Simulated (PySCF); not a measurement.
# One molecule, a ladder of functionals, a line

Molecule: SMILES [SiH3][Se]C1CC1, C₃H₈SeSi.

Geometry:
| atom | x (Å) | y (Å) | z (Å) |
| --- | --- | --- | --- |
| Si1 | 2.267 | -0.377 | -0.334 |
| Se2 | 0.350 | -1.171 | -1.273 |
| C3 | -0.791 | 0.233 | -0.584 |
| C4 | -2.158 | -0.137 | -0.095 |
| C5 | -1.112 | 0.312 | 0.880 |
| H6 | 3.357 | -1.308 | -0.751 |
| H7 | 2.166 | -0.349 | 1.157 |
| H8 | 2.574 | 1.005 | -0.812 |
| H9 | -0.691 | 1.173 | -1.133 |
| H10 | -2.981 | 0.541 | -0.337 |
| H11 | -2.431 | -1.196 | -0.095 |
| H12 | -1.200 | 1.307 | 1.326 |
| H13 | -0.672 | -0.444 | 1.537 |

GIAO shieldings (ppm, equivalent atoms averaged) in PySCF on the PBE0-D3(BJ)/def2-SVP geometry, basis pcSseg-1, gas phase, non-relativistic:

| functional | exact exchange (%) | σ(Si1) | σ(Se2) | σ(C3) | σ(C4/C5) |
| --- | --- | --- | --- | --- | --- |
| BLYP | 0 | 381.1 | 1753.9 | 159.4 | 163.6 |
| BP86 | 0 | 390.3 | 1809.9 | 164.2 | 167.8 |
| PBE | 0 | 393.0 | 1818.9 | 164.8 | 168.3 |
| B3LYP | 20 | 393.3 | 1833.3 | 166.1 | 168.4 |
| mPW1PW91 | 25 | 404.7 | 1903.6 | 171.5 | 172.7 |
| BHandHLYP | 50 | 411.9 | 1935.9 | 174.9 | 174.6 |
| HF | 100 | 445.6 | 2097.0 | 188.5 | 184.0 |

Q: Fit each shielding as a line in the percentage of exact exchange.

A: σ(Si1) = 387.1 + 0.57 x (rms 4.4 ppm); σ(Se2) = 1795.1 + 3.01 x (rms 24.4 ppm); σ(C3) = 162.8 + 0.26 x (rms 2.0 ppm); σ(C4/C5) = 166.5 + 0.17 x (rms 1.7 ppm). The functionals also differ in their semilocal parts, which the line can't hold; Hartree–Fock has no correlation at all.

Q: What does the line predict for PBE0 (25 %), and what does the run give?

A: σ(Si1): 401.4 predicted, 407.5 computed; σ(Se2): 1870.3 predicted, 1911.9 computed; σ(C3): 169.3 predicted, 172.5 computed; σ(C4/C5): 170.8 predicted, 173.7 computed ppm.

Cost: 8 timed runs behind this (inputs of 13 atoms) took 14 to 37 s of wall time each (median 30 s), on one thread of Arm Neoverse N1 or Arm Neoverse V1. Among them: mPW1PW91/pcSseg-1 NMR shielding, 14 s; BHandHLYP/pcSseg-1 NMR shielding, 14 s; B3LYP/pcSseg-1 NMR shielding, 28 s; PBE0/pcSseg-1 NMR shielding, 33 s; BLYP/pcSseg-1 NMR shielding, 36 s; BP86/pcSseg-1 NMR shielding, 37 s. The times give a sense of scale, and aren't a controlled comparison. The hosts were shared with other jobs, which can slow a run.
